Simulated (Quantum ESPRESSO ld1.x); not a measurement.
Q: The mean radii <r> (bohr) of the occupied orbitals of an atom or ion are listed with their occupations. All-electron calculation, non-relativistic Kohn-Sham, LDA (Slater exchange, VWN5 correlation), spin-polarised, spherical densities, point nucleus. Program: ld1.x of Quantum ESPRESSO 7.5.

| orbital | occ. | <r> |
|---|---|---|
| 1s down | 1 | 0.01543 |
| 1s up | 1 | 0.01543 |
| 2s up | 1 | 0.06442 |
| 2s down | 1 | 0.06442 |
| 2p up | 3 | 0.05427 |
| 2p down | 3 | 0.05427 |
| 3s up | 1 | 0.1596 |
| 3s down | 1 | 0.1596 |
| 3p up | 3 | 0.1511 |
| 3p down | 3 | 0.1511 |
| 3d up | 5 | 0.1305 |
| 3d down | 5 | 0.1305 |
| 4s up | 1 | 0.3369 |
| 4s down | 1 | 0.3369 |
| 4p up | 3 | 0.3352 |
| 4p down | 3 | 0.3351 |
| 4d up | 5 | 0.3289 |
| 4d down | 5 | 0.3288 |
| 4f up | 7 | 0.3111 |
| 4f down | 7 | 0.3109 |
| 5s up | 1 | 0.6818 |
| 5s down | 1 | 0.6808 |
| 5p up | 3 | 0.7062 |
| 5p down | 3 | 0.7051 |
| 5d up | 5 | 0.7708 |
| 5d down | 5 | 0.7700 |
| 6s up | 1 | 1.479 |
| 6s down | 1 | 1.497 |
| 6p up | 3 | 1.624 |
| 6p down | 3 | 1.649 |
| 5f up | 7 | 1.006 |
| 5f down | 1 | 1.019 |

Name the element and its charge. Open shells, if any, are filled with parallel spins first.

A: Z = 98, californium, charge +4: Cf4+ in [Rn] 5f8. The 1s radius gives Z: for a bare nucleus <r> = 1.5/Z, 0.01531 bohr for Z = 98, and screening makes it slightly larger (0.01543 here). The occupations add up to 94, and the charge is Z minus that.

Run time: the calculation behind this took 1 s of wall time on one thread (processor not recorded).
